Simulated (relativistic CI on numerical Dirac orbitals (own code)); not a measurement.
## Fm48+: sensitivity of the levels to the model

Base calculation: Dirac-Coulomb-Breit CI, KLI orbitals optimised for each configuration, model QED (radiative potential, 1s self-energy scaled to tabulated hydrogen-like ionisation energies), unscaled Slater integrals.

CI space (outside the closed core [Ar] 3d10 4p6 4d10): 4s2 4f6, 4s2 4f5 5s, 4s2 4f5 5p, 4s 4f7, 4s2 4f5 6s. Levels of other configurations are missing.

Variants: (1) P86 correlation estimate; (2) one mean potential for all configurations. Shifts of the energy above 4s2 4f6 3P_0, in cm⁻¹, for the lowest level and the first level of each name with at least 55 % of one term (blank where a level changes its place among those of its configuration and J or its character, or is not in the variant):

```
        Level    Base  Δ(1)   Δ(2)
 4s2 4f6 3P_0       0     0      0
 4s2 4f6 7F_0  306398     0  -1452
 4s2 4f6 5D_0  471589     0  -1210
4s2 4f6 3O_11  562613     0  -1791
```

At this charge energies of transitions that change n are usually good to better than 1 %, and those within a shell (Δn = 0) to a few per cent.

Ionisation energy from the two ground configurations alone: base 2562.86 eV; P86 correlation estimate 2565.15 eV. The NIST ASD value (theoretical) is 2490 eV. The gap of more than 2 % comes from missing correlation, or from a tabulated value that is itself an estimate.

LS names give the leading component of a level, which can be under half, so a name can repeat, a term be missing and a line seem to break the LS rules.

Timing: 3 timed runs behind this took 1.5 to 1.7 s of wall time each, on one thread (processor not recorded).
